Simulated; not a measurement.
Cm+, 95 electrons, occupied as [Rn] 5f7 7s2.

All-electron calculation, scalar-relativistic Kohn-Sham, LDA (Slater exchange, Perdew-Wang correlation), spin-polarised, spherical densities, finite nucleus; open shells are filled with parallel spins first (spin-orbit coupling, left out, can overturn this in heavy ions); Fermi nuclear charge, rms radius 5.8153 fm. Program: a radial shooting solver on a logarithmic mesh with Libxc functionals.

Energy parts (eV):
total: -848562.90
kinetic: 1015038.60
electron-nucleus: -2163185.02
Hartree: 313044.38
exchange-correlation: -13460.86

Orbitals (lengths in bohr, moments of r in powers of bohr; <r^-3> diverges for s and p1/2):
| orbital | occ. | eigenvalue (eV) | <1/r> | <r^2> | <r^-3> |
|---|---|---|---|---|---|
| 1s up | 1 | -128616.3 | 132.5 | 0.0002320 | - |
| 1s down | 1 | -128616.3 | 132.5 | 0.0002320 | - |
| 2s up | 1 | -24460.67 | 31.27 | 0.003445 | - |
| 2s down | 1 | -24460.62 | 31.27 | 0.003445 | - |
| 2p up | 3 | -20028.98 | 25.51 | 0.003150 | 57000 |
| 2p down | 3 | -20028.93 | 25.51 | 0.003150 | 57000 |
| 3s up | 1 | -6269.272 | 11.48 | 0.02208 | - |
| 3s down | 1 | -6268.463 | 11.48 | 0.02207 | - |
| 3p up | 3 | -5051.129 | 9.875 | 0.02406 | 14060 |
| 3p down | 3 | -5050.288 | 9.876 | 0.02406 | 14060 |
| 3d up | 5 | -4058.035 | 9.117 | 0.02010 | 1501 |
| 3d down | 5 | -4057.354 | 9.117 | 0.02010 | 1502 |
| 4s up | 1 | -1644.448 | 5.028 | 0.1009 | - |
| 4s down | 1 | -1643.848 | 5.028 | 0.1009 | - |
| 4p up | 3 | -1246.946 | 4.374 | 0.1191 | 3783 |
| 4p down | 3 | -1246.389 | 4.374 | 0.1191 | 3782 |
| 4d up | 5 | -869.6706 | 3.950 | 0.1293 | 371.4 |
| 4d down | 5 | -869.0576 | 3.951 | 0.1292 | 371.4 |
| 4f up | 7 | -478.3956 | 3.613 | 0.1251 | 84.54 |
| 4f down | 7 | -477.5398 | 3.613 | 0.1249 | 84.56 |
| 5s up | 1 | -382.1547 | 2.303 | 0.4209 | - |
| 5s down | 1 | -379.4938 | 2.311 | 0.4190 | - |
| 5p up | 3 | -256.3613 | 1.974 | 0.5390 | 942.9 |
| 5p down | 3 | -253.0409 | 1.981 | 0.5362 | 951.3 |
| 5d up | 5 | -130.2575 | 1.649 | 0.7368 | 76.71 |
| 5d down | 5 | -126.3787 | 1.656 | 0.7335 | 77.50 |
| 5f up | 7 | -16.1907 | 1.103 | 1.769 | 8.683 |
| 5f down | 0 | -12.4358 | 1.078 | 1.950 | 8.363 |
| 6s up | 1 | -65.3982 | 0.9904 | 1.999 | - |
| 6s down | 1 | -61.7995 | 0.9789 | 2.041 | - |
| 6p up | 3 | -34.9485 | 0.7808 | 3.095 | 154.4 |
| 6p down | 3 | -32.2962 | 0.7622 | 3.235 | 144.9 |
| 7s up | 1 | -10.9600 | 0.3671 | 13.02 | - |
| 7s down | 1 | -10.4815 | 0.3562 | 13.75 | - |

The highest occupied level is 7s down at -10.482 eV. The configuration is held as typed, so some empty levels lie below it. The electron density at the nucleus is 9.607e+06 e/bohr^3 (large components only). Summed over all electrons, <r^2> = 77.98 bohr^2, which gives a Langevin (diamagnetic) susceptibility term of -61.8 x 10^-6 cm^3/mol. For comparison, the ionisation energy in NIST's Atomic Spectra Database is 12.4 eV (semi-empirical). In exact Kohn-Sham theory the highest level is minus the ionisation energy, but local and semilocal functionals leave it too shallow, through self-interaction and a potential that decays too fast; potentials with the right tail come closer.

Cost: the run behind this took 0.44 s on one thread (processor not recorded).
